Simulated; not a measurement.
Method: scalar-relativistic Kohn-Sham, LDA (Slater exchange, VWN5 correlation), spin-unpolarised, spherical densities, finite nucleus; Fermi nuclear charge, rms radius of each element as measured or else 0.836 A^(1/3) + 0.57 fm; computed with a radial shooting solver on a logarithmic mesh with Libxc functionals. Response by self-consistent Sternheimer equations with the Hartree and adiabatic LDA kernel, the relativistic mass of each level held fixed and spin-orbit coupling left out. For heavy and open-shell atoms this level of theory can miss by tens of per cent. Rank Lr3+, Lu+, Pr, Pm+, Ba3+, Bi3+, Bk, Cm (NIST ground configurations) by static dipole polarisability, largest first.

Answer. Pr 195.1, Cm 134.9, Bk 122.1, Pm+ 78.96, Lu+ 55.39, Bi3+ 9.387, Ba3+ 8.266, Lr3+ 5.956 bohr^3.

Timing: 8 timed runs behind this took 0.84 to 1.9 s of wall time each (median 1.3 s), on one thread (processor not recorded).
